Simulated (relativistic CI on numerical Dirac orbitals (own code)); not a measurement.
# At⁷⁸⁺: computed level list

Calculated at this level of theory: Dirac-Coulomb-Breit CI, KLI orbitals optimised for each configuration, a model potential for QED, unscaled Slater integrals (own radial code, finite nucleus).

Configuration list (outside the closed core 1s2): 2s2 2p3, 2s 2p4, 2p5, 2s2 2p2 3s, 2p4 3s, 2s2 2p2 3p, 2p4 3p, 2p4 3d, 2s2 2p2 3d, 2s 2p3 3s, 2s 2p3 3p, 2s 2p3 3d, 2s2 2p2 4s, 2s2 2p2 4p, 2s2 2p2 4d, 2s2 2p2 4f. Levels of other configurations are missing.

| No. | Configuration | Term | J | E (eV) | % | Landé g | jj configuration (%) |
| --- | --- | --- | --- | --- | --- | --- | --- |
| 41 | 2p2(3P) 3p | 4S° | 3/2 | 15265.5 | 34 | 1.410 | 2p1/2 2p3/2 3p3/2 (100) |
| 42 | 2p2(1D) 3p | 2D° | 5/2 | 15274.5 | 67 | 1.161 | 2p1/2 2p3/2 3p3/2 (100) |
| 43 | 2p2(1D) 3p | 2P° | 1/2 | 15303.8 | 87 | 0.603 | 2p1/2 2p3/2 3p3/2 (100) |
| 44 | 2p2(3P) 3d | 4F | 3/2 | 15344.7 | 43 | 0.915 | 2p1/2 2p3/2 3d3/2 (100) |
| 45 | 2p2(3P) 3d | 4F | 5/2 | 15345.2 | 52 | 0.943 | 2p1/2 2p3/2 3d3/2 (100) |
| 46 | 2p2(3P) 3d | 4D | 1/2 | 15353.4 | 78 | 0.263 | 2p1/2 2p3/2 3d3/2 (100) |
| 47 | 2p2(1D) 3d | 2G | 7/2 | 15362.2 | 57 | 0.982 | 2p1/2 2p3/2 3d3/2 (100) |
| 48 | 2p2(3P) 3d | 2D | 5/2 | 15379.8 | 38 | 1.103 | 2p1/2 2p3/2 3d3/2 (99) |
| 49 | 2p2(1D) 3d | 2D | 3/2 | 15385.5 | 47 | 1.087 | 2p1/2 2p3/2 3d3/2 (100) |
| 50 | 2p2(1D) 3d | 2P | 1/2 | 15397.8 | 40 | 1.541 | 2p1/2 2p3/2 3d3/2 (100) |
| 51 | 2p2(3P) 3d | 4D | 7/2 | 15530.5 | 46 | 1.290 | 2p1/2 2p3/2 3d5/2 (97) |
| 52 | 2p2(1D) 3d | 2G | 9/2 | 15551.0 | 66 | 1.153 | 2p1/2 2p3/2 3d5/2 (100) |
| 53 | 2p2(3P) 3d | 2P | 3/2 | 15552.6 | 42 | 1.308 | 2p1/2 2p3/2 3d5/2 (99) |
| 54 | 2p2(3P) 3d | 2F | 5/2 | 15555.5 | 44 | 1.117 | 2p1/2 2p3/2 3d5/2 (100) |
| 55 | 2p2(1D) 3d | 2D | 5/2 | 15572.2 | 55 | 1.253 | 2p1/2 2p3/2 3d5/2 (98) |
| 56 | 2p2(1D) 3d | 2F | 7/2 | 15581.3 | 70 | 1.121 | 2p1/2 2p3/2 3d5/2 (98) |
| 57 | 2p2(3P) 3d | 2D | 3/2 | 15591.6 | 57 | 0.955 | 2p1/2 2p3/2 3d5/2 (98) |
| 58 | 2p2(3P) 3d | 2P | 1/2 | 15597.0 | 55 | 1.245 | 2p1/2 2p3/2 3d5/2 (99) |
| 59 | 2s 2p3(2P°)<3P°> 3p | 4D | 7/2 | 15615.9 | 49 | 1.394 | 2s 2p3/2 3p3/2 (95) |
| 60 | 2s 2p3(2P°)<3P°> 3p | 2P | 3/2 | 15627.8 | 31 | 1.466 | 2s 2p3/2 3p3/2 (97) |
| 61 | 2s 2p3(2P°)<3P°> 3p | 4P | 5/2 | 15650.0 | 38 | 1.383 | 2s 2p3/2 3p3/2 (98) |
| 62 | 2s 2p3(2P°)<3P°> 3p | 2P | 1/2 | 15655.1 | 41 | 1.354 | 2s 2p3/2 3p3/2 (100) |
| 63 | 2s 2p3(2P°)<1P°> 3p | 2D | 5/2 | 15731.8 | 34 | 1.251 | 2s 2p3/2 3p3/2 (99) |
| 64 | 2s 2p3(2P°)<3P°> 3d | 4D° | 5/2 | 15733.2 | 30 | 1.214 | 2s 2p3/2 3d3/2 (100) |
| 65 | 2s 2p3(2P°)<3P°> 3d | 4D° | 3/2 | 15740.3 | 30 | 1.310 | 2s 2p3/2 3d3/2 (100) |
| 66 | 2s 2p3(2P°)<3P°> 3d | 2F° | 7/2 | 15743.2 | 27 | 1.187 | 2s 2p3/2 3d3/2 (99) |
| 67 | 2s 2p3(2P°)<3P°> 3d | 4P° | 1/2 | 15747.2 | 47 | 2.151 | 2s 2p3/2 3d3/2 (100) |
| 68 | 2s 2p3(2P°)<1P°> 3p | 2P | 3/2 | 15754.4 | 38 | 1.216 | 2s 2p3/2 3p3/2 (99) |
| 69 | 2s 2p3(2D°)<3D°> 3p | 4P | 1/2 | 15760.4 | 37 | 1.725 | 2s 2p3/2 3p3/2 (99) |
| 70 | 2s 2p3(2P°)<1P°> 3d | 2D° | 3/2 | 15842.9 | 39 | 0.893 | 2s 2p3/2 3d3/2 (97) |
| 71 | 2s 2p3(2P°)<1P°> 3d | 2F° | 5/2 | 15847.5 | 38 | 0.914 | 2s 2p3/2 3d3/2 (100) |
| 72 | 2s 2p3(4S°)<3S°> 3d | 4D° | 1/2 | 15859.3 | 45 | 0.596 | 2s 2p3/2 3d3/2 (99) |
| 73 | 2s 2p3(2P°)<3P°> 3d | 4F° | 9/2 | 15917.3 | 52 | 1.308 | 2s 2p3/2 3d5/2 (100) |
| 74 | 2s 2p3(4S°)<5S°> 3d | 4D° | 5/2 | 15947.4 | 29 | 1.307 | 2s 2p3/2 3d5/2 (100) |
| 75 | 2s 2p3(2P°)<3P°> 3d | 4D° | 7/2 | 15953.7 | 41 | 1.278 | 2s 2p3/2 3d5/2 (99) |
| 76 | 2s 2p3(2P°)<3P°> 3d | 2D° | 3/2 | 15965.6 | 33 | 1.168 | 2s 2p3/2 3d5/2 (97) |
| 77 | 2s 2p3(2P°)<3P°> 3d | 2P° | 1/2 | 15986.7 | 52 | 0.768 | 2s 2p3/2 3d5/2 (99) |
| 78 | 2s 2p3(2P°)<1P°> 3d | 2F° | 7/2 | 16041.6 | 36 | 1.164 | 2s 2p3/2 3d5/2 (100) |
| 79 | 2s 2p3(2P°)<1P°> 3d | 2D° | 5/2 | 16060.6 | 40 | 1.136 | 2s 2p3/2 3d5/2 (100) |
| 80 | 2s 2p3(2P°)<1P°> 3d | 2P° | 3/2 | 16063.6 | 33 | 1.255 | 2s 2p3/2 3d5/2 (100) |
| 81 | 2p2(3P) 4s | 4P | 1/2 | 16511.7 | 45 | 1.988 | 2p1/2^2 4s (100) |
| 82 | 2p2(1S) 4p | 2P° | 1/2 | 16566.3 | 47 | 0.650 | 2p1/2^2 4p1/2 (100) |
| 83 | 2p2(1S) 4p | 2P° | 3/2 | 16898.6 | 36 | 1.323 | 2p1/2^2 4p3/2 (100) |
| 84 | 2p2(1S) 4d | 2D | 3/2 | 16938.8 | 44 | 0.788 | 2p1/2^2 4d3/2 (100) |
| 85 | 2p2(1S) 4d | 2D | 5/2 | 17026.3 | 37 | 1.190 | 2p1/2^2 4d5/2 (100) |

Energies count from the lowest computed level; ° marks odd parity. Percentages are summed over parent terms; the parents shown are those of the largest component, closed shells are left out there, and <> holds an intermediate term. Filled j subshells are mostly left out of the jj labels.

The mean weight of the leading LS term, summed over parents, in these 45 levels is 45 %, and that of the leading jj configuration (from the same eigenvectors) 99 %, so jj coupling describes them better and the LS labels are nominal.

At this charge energies of transitions that change n are usually good to better than 1 %, and those within a shell (Δn = 0) to a few per cent.

LS names give the leading component of a level, which can be under half, so a name can repeat, a term be missing and a line seem to break the LS rules.

Cost: the calculation behind this took 1 s of wall time on one thread (processor not recorded).
